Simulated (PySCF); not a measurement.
PySCF input (TPSS/def2-TZVPD):

```python
from pyscf import gto, scf, dft

mol = gto.M(
    atom='''
    Si    0.28113023   -0.21772139    0.37791859
    O     0.97574985   -0.05763724   -1.00385569
    F    -1.30464689    0.38991083    0.30444279
    ''',
    basis='def2-tzvpd',
    charge=-1,
    spin=0,
    verbose=4,
)

mf = dft.RKS(mol, xc='tpss').density_fit(auxbasis='def2-universal-jkfit')
mf.grids.level = 3
mf.conv_tol = 1e-9
mf.max_cycle = 100
mf.max_memory = 1500
mf.kernel()
if not mf.converged:
    mf = mf.newton()
    mf.kernel(mf.make_rdm1())
mf.analyze()
```

Output:

```
PySCF version 2.14.0

[INPUT] verbose = 4
[INPUT] num. atoms = 3
[INPUT] num. electrons = 32
[INPUT] charge = -1
[INPUT] spin (= nelec alpha-beta = 2S) = 0
[INPUT] symmetry False subgroup None
[INPUT] Mole.unit = angstrom
[INPUT] Symbol           X                Y                Z      unit          X                Y                Z       unit  Magmom
[INPUT]  1 Si     0.281130230000  -0.217721390000   0.377918590000 AA    0.531259140036  -0.411433798560   0.714162632482 Bohr   0.0
[INPUT]  2 O      0.975749850000  -0.057637240000  -1.003855690000 AA    1.843899982585  -0.108918598176  -1.897012322686 Bohr   0.0
[INPUT]  3 F     -1.304646890000   0.389910830000   0.304442790000 AA   -2.465425311366   0.736824681702   0.575313493698 Bohr   0.0

nuclear repulsion = 91.631939310314
number of shells = 43
number of NR pGTOs = 179
number of NR cGTOs = 123
basis = def2-tzvpd
ecp = {}

******** <class 'pyscf.df.df_jk.DFRKS'> ********
method = DFRKS
initial guess = minao
damping factor = 0
level_shift factor = 0
DIIS = <class 'pyscf.scf.diis.CDIIS'>
diis_start_cycle = 1
diis_space = 8
diis_damp = 0
SCF conv_tol = 1e-09
SCF conv_tol_grad = None
SCF max_cycles = 100
direct_scf = False
XC library pyscf.dft.libxc version 7.1.2
    S. Lehtola, C. Steigemann, M. J. T. Oliveira, and M. A. L. Marques,  SoftwareX 7, 1–5 (2018)
XC functionals = tpss
    J. Tao, J. P. Perdew, V. N. Staroverov, and G. E. Scuseria,  Phys. Rev. Lett. 91, 146401 (2003)
    J. P. Perdew, J. Tao, V. N. Staroverov, and G. E. Scuseria,  J. Chem. Phys. 120, 6898 (2004)
    J. Tao, J. P. Perdew, V. N. Staroverov, and G. E. Scuseria,  Phys. Rev. Lett. 91, 146401 (2003)
    J. P. Perdew, J. Tao, V. N. Staroverov, and G. E. Scuseria,  J. Chem. Phys. 120, 6898 (2004)
radial grids:
    Treutler-Ahlrichs [JCP 102, 346 (1995); DOI:10.1063/1.469408] (M4) radial grids

becke partition: Becke, JCP 88, 2547 (1988); DOI:10.1063/1.454033
pruning grids: <function nwchem_prune>
grids dens level: 3
symmetrized grids: False
atomic radii adjust function: <function treutler_atomic_radii_adjust>
small_rho_cutoff = 0
Set gradient conv threshold to 3.16228e-05
Initial guess from minao.
tot grids = 47528
init E= -464.811192129626
  HOMO = -0.254845182796416  LUMO = -0.0970359744686462  gap/eV = 4.29421
cycle= 1 E= -464.4760103003  delta_E= 0.335  |g|= 1.29  |ddm|= 1.45
  HOMO = 0.171132994401177  LUMO = 0.201809111802285  gap/eV = 0.83474
cycle= 2 E= -457.635294176795  delta_E= 6.84  |g|= 3.72  |ddm|= 59.6
  HOMO = -0.0293886301290058  LUMO = 0.0976093227183384  gap/eV = 3.45579
cycle= 3 E= -464.610843331518  delta_E= -6.98  |g|= 0.928  |ddm|= 59.5
[...]
cycle= 12 E= -464.809532659823  delta_E= -8.52e-11  |g|= 1.04e-05  |ddm|= 3.83e-05
  HOMO = 0.00176965942253902  LUMO = 0.130390109051282  gap/eV = 3.49994
Extra cycle  E= -464.809532659729  delta_E= 9.37e-11  |g|= 2.48e-05  |ddm|= 3.33e-05
converged SCF energy = -464.809532659729
**** SCF Summaries ****
Total Energy =                        -464.809532659729143
Nuclear Repulsion Energy =              91.631939310314010
One-electron Energy =                 -834.913652224096950
Two-electron Energy =                  278.472180254053796
Two-electron Coulomb Energy =          318.702013388272519
DFT Exchange-Correlation Energy =      -40.229833134218723
HOMO-LUMO gap [eV] =                     3.499940704913690
**** MO energy ****
MO #1   energy= -65.4660518979041  occ= 2
MO #2   energy= -24.1825681161705  occ= 2
MO #3   energy= -18.6219468216005  occ= 2
MO #4   energy= -4.8970931224587   occ= 2
MO #5   energy= -3.2747933673524   occ= 2
MO #6   energy= -3.27220668575475  occ= 2
MO #7   energy= -3.26693083008165  occ= 2
MO #8   energy= -0.877072344675703 occ= 2
MO #9   energy= -0.626476893471668 occ= 2
MO #10  energy= -0.243731591756905 occ= 2
MO #11  energy= -0.164284246289546 occ= 2
MO #12  energy= -0.160011335950761 occ= 2
MO #13  energy= -0.119239064051946 occ= 2
MO #14  energy= -0.0529840984274054 occ= 2
MO #15  energy= -0.0412325387112285 occ= 2
MO #16  energy= 0.00176965942253902 occ= 2
MO #17  energy= 0.130390109051282  occ= 0
MO #18  energy= 0.154772511048746  occ= 0
MO #19  energy= 0.175461832564507  occ= 0
MO #20  energy= 0.185053452017131  occ= 0
MO #21  energy= 0.215216973838074  occ= 0
MO #22  energy= 0.221061591316046  occ= 0
MO #23  energy= 0.224391490895008  occ= 0
MO #24  energy= 0.24538673678222   occ= 0
MO #25  energy= 0.256282914107401  occ= 0
MO #26  energy= 0.267855335079886  occ= 0
MO #27  energy= 0.286820818048973  occ= 0
MO #28  energy= 0.306266285650417  occ= 0
MO #29  energy= 0.307994758129241  occ= 0
MO #30  energy= 0.32597438483594   occ= 0
MO #31  energy= 0.333804943663284  occ= 0
MO #32  energy= 0.392845852187996  occ= 0
MO #33  energy= 0.452203096800067  occ= 0
MO #34  energy= 0.459995739920405  occ= 0
MO #35  energy= 0.479102476463088  occ= 0
MO #36  energy= 0.487145189860593  occ= 0
MO #37  energy= 0.507732253807985  occ= 0
MO #38  energy= 0.553541137168835  occ= 0
MO #39  energy= 0.560485044444878  occ= 0
MO #40  energy= 0.56233198180076   occ= 0
MO #41  energy= 0.610524533851315  occ= 0
MO #42  energy= 0.624926636747059  occ= 0
MO #43  energy= 0.675003080745941  occ= 0
MO #44  energy= 0.688276567209102  occ= 0
MO #45  energy= 0.696416330171419  occ= 0
MO #46  energy= 0.705413624534972  occ= 0
MO #47  energy= 0.740252844881127  occ= 0
MO #48  energy= 0.745404726257265  occ= 0
MO #49  energy= 0.785009040015907  occ= 0
MO #50  energy= 0.808275857832313  occ= 0
MO #51  energy= 0.837479969489577  occ= 0
MO #52  energy= 0.88772971507895   occ= 0
MO #53  energy= 0.925370882056199  occ= 0
MO #54  energy= 1.00438469304075   occ= 0
MO #55  energy= 1.00595615054717   occ= 0
MO #56  energy= 1.01858323497183   occ= 0
MO #57  energy= 1.08186317281928   occ= 0
MO #58  energy= 1.14983527403345   occ= 0
MO #59  energy= 1.22273705594936   occ= 0
MO #60  energy= 1.22647347699693   occ= 0
MO #61  energy= 1.24040765606528   occ= 0
MO #62  energy= 1.24957739264215   occ= 0
MO #63  energy= 1.25420613392842   occ= 0
MO #64  energy= 1.30046087984772   occ= 0
MO #65  energy= 1.34627421940116   occ= 0
MO #66  energy= 1.3619105376507    occ= 0
MO #67  energy= 1.37995272431231   occ= 0
MO #68  energy= 1.42422673465381   occ= 0
MO #69  energy= 1.51988190336298   occ= 0
MO #70  energy= 1.56571772918367   occ= 0
MO #71  energy= 1.6414293518694    occ= 0
MO #72  energy= 1.69543338976519   occ= 0
MO #73  energy= 1.72912016319087   occ= 0
MO #74  energy= 1.82401720479238   occ= 0
MO #75  energy= 1.98854981938822   occ= 0
MO #76  energy= 1.99179522444035   occ= 0
MO #77  energy= 2.06078694700208   occ= 0
MO #78  energy= 2.27659095934595   occ= 0
MO #79  energy= 2.28267140183875   occ= 0
MO #80  energy= 2.42097169056916   occ= 0
MO #81  energy= 2.49293314600103   occ= 0
MO #82  energy= 2.50188368227682   occ= 0
MO #83  energy= 2.57271286622026   occ= 0
MO #84  energy= 2.65674555321745   occ= 0
MO #85  energy= 2.85567114991066   occ= 0
MO #86  energy= 2.97127818384041   occ= 0
MO #87  energy= 3.06352778935957   occ= 0
MO #88  energy= 3.25228829925904   occ= 0
MO #89  energy= 3.48606248513496   occ= 0
MO #90  energy= 3.55370333978372   occ= 0
MO #91  energy= 3.8417202513925    occ= 0
MO #92  energy= 3.94204276195821   occ= 0
MO #93  energy= 4.33832248197312   occ= 0
MO #94  energy= 5.39538258645739   occ= 0
MO #95  energy= 5.39992236562888   occ= 0
MO #96  energy= 5.45218058795777   occ= 0
MO #97  energy= 5.46923997555859   occ= 0
MO #98  energy= 5.52334833676374   occ= 0
MO #99  energy= 5.55445711919486   occ= 0
MO #100 energy= 5.62152354093028   occ= 0
MO #101 energy= 6.30435813515491   occ= 0
MO #102 energy= 6.43493236807193   occ= 0
MO #103 energy= 6.60605150210331   occ= 0
MO #104 energy= 6.61931022002816   occ= 0
MO #105 energy= 6.80928470957841   occ= 0
MO #106 energy= 6.82323822550448   occ= 0
MO #107 energy= 6.83264914768594   occ= 0
[...]
```
